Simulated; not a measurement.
# A geometry optimisation of CH3BFInO with PBE0-D3(BJ)/def2-SVP

The starting geometry of this gas-phase singlet was optimised with GFN2-xTB.

```xyz
8

C     0.4794   -2.5063    0.7350
B    -0.3019   -1.2459    0.3477
F     1.3349   -0.6539   -1.9978
In   -0.0115    0.9623   -2.1129
O    -0.8843   -0.2555    0.0125
H    -0.1536   -3.3888    0.7703
H     0.9721   -2.4020    1.6978
H     1.2464   -2.6703   -0.0189
```

**Question.** Predict what becomes of its bonds when it is optimised with PBE0-D3(BJ)/def2-SVP.

**Answer.** It rearranges, giving a structure given below by its coordinates. Distances that change by over a tenth: B2–O5 (1.20 → 1.32 Å), In4–O5 (2.60 → 2.11 Å). Contacts that open: F3–In4 (2.11 → 2.98 Å). Contacts that close: B2–F3 (2.92 → 1.38 Å).

The energy falls by 1.36 eV over 35 steps:

```
step  E − E(last) (eV)
   1             1.357
   5             1.113
   9             0.105
  12             0.017
  16             0.013
  20             0.005
  24             0.002
  27             0.000
  31             0.000
  35             0.000
```

Final geometry (Å):

```yaml
atoms:
  - { symbol: C, position_ang: [0.5425, -2.4746, 0.5831] }
  - { symbol: B, position_ang: [0.3384, -1.1945, -0.3075] }
  - { symbol: F, position_ang: [1.4745, -0.6753, -0.8971] }
  - { symbol: In, position_ang: [-0.7162, 1.1361, -1.8015] }
  - { symbol: O, position_ang: [-0.8020, -0.5660, -0.5500] }
  - { symbol: H, position_ang: [-0.3995, -2.8320, 1.0198] }
  - { symbol: H, position_ang: [1.2547, -2.2656, 1.3983] }
  - { symbol: H, position_ang: [0.9892, -3.2886, -0.0113] }
```

The end wasn't checked by frequencies. Atoms past krypton carry core potentials, without spin–orbit terms. Run with an electronic-structure code, 100 s on 2 threads of Arm Neoverse V1 (shared host).
